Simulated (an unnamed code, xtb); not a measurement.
One start relaxed at several levels (xtb for GFN2-xTB, else the unnamed code in def2-TZVP; correlated levels with the program's default frozen cores; the unnamed code runs restricted): [BH4O3]+ (intended: SMILES OB(O)[OH2+]), positions of O1 and B2 exchanged.

```xyz
8

O     -0.1066     0.2512    -0.2125
B      0.7571     0.5087    -1.1600
O     -1.3248     0.6597    -0.0311
O      0.5418    -0.6940     0.8075
H      0.5876     1.1408    -1.8622
H     -1.9148     0.5199     0.7079
H      1.4266    -0.9837     0.5154
H      0.0330    -1.4025     1.2350
```
Charge +1, spin multiplicity 1.

MP2 started from a stationary point reached with PBE/def2-TZVP. Bonds are judged by distance (1.2 times the sum of covalent radii, 1.32 for bridging hydrogen, 1.5 where pieces are held stiffly; atoms across a flat four-ring of two O, N, S or halogen bridges, and doubly bridged s-block atoms, are not joined).

| level | first stationary point | lowering from it (kcal/mol) | final structure | point group | B–O bonds (Å) | O–O bonds (Å) | B–H bonds (Å) | lowest mode (cm⁻¹) | rough cost (core-s, shared machine) |
|---|---|---|---|---|---|---|---|---|---|
| GFN2-xTB | minimum of the loosely bound pieces | 0.0 | complex of BH2O2 + H2O (closest contact O···H 1.4 Å, total charge +1), B=[O+]O.O | Cs | 1.185 | 1.311 | 1.147 | 98 | - |
| PBE | minimum of the loosely bound pieces | 0.0 | complex of BH2O2 + H2O (closest contact O···H 1.4 Å, total charge +1), O.[H]/B=[O+]/O | Cs | 1.233 | 1.396 | 1.179 | 96 | 90 |
| PBE0 | minimum of the loosely bound pieces | 0.0 | complex of BH2O2 + H2O (closest contact O···H 1.4 Å, total charge +1), O.[H]/B=[O+]/O | Cs | 1.221 | 1.382 | 1.173 | 96 | 100 |
| MP2 | minimum of the loosely bound pieces | 0.0 | … | Cs | … | … | … | 93 | 300 (from a pre-relaxed start) |

Estimate the withheld MP2 entries.


- MP2, final structure: complex of BH2O2 + H2O (closest contact O···H 1.5 Å, total charge +1), O.[H]/B=[O+]/O
- MP2, B–O bonds (Å): 1.236
- MP2, O–O bonds (Å): 1.405
- MP2, B–H bonds (Å): 1.170

Which piece holds the charge is not read from the run. Distances between the pieces and their soft modes are only loosely converged.
GFN2-xTB: Another start of this set ends 113.7 kcal/mol lower at this level (the intended structure, SMILES OB(O)[OH2+]; C1).
PBE: Another start of this set ends 147.1 kcal/mol lower at this level (the intended structure, SMILES OB(O)[OH2+]; C1).
PBE0: Another start of this set ends 155.8 kcal/mol lower at this level (the intended structure, SMILES OB(O)[OH2+]; C1).
MP2: Another start of this set ends 162.5 kcal/mol lower at this level (the intended structure, SMILES OB(O)[OH2+]; C1).
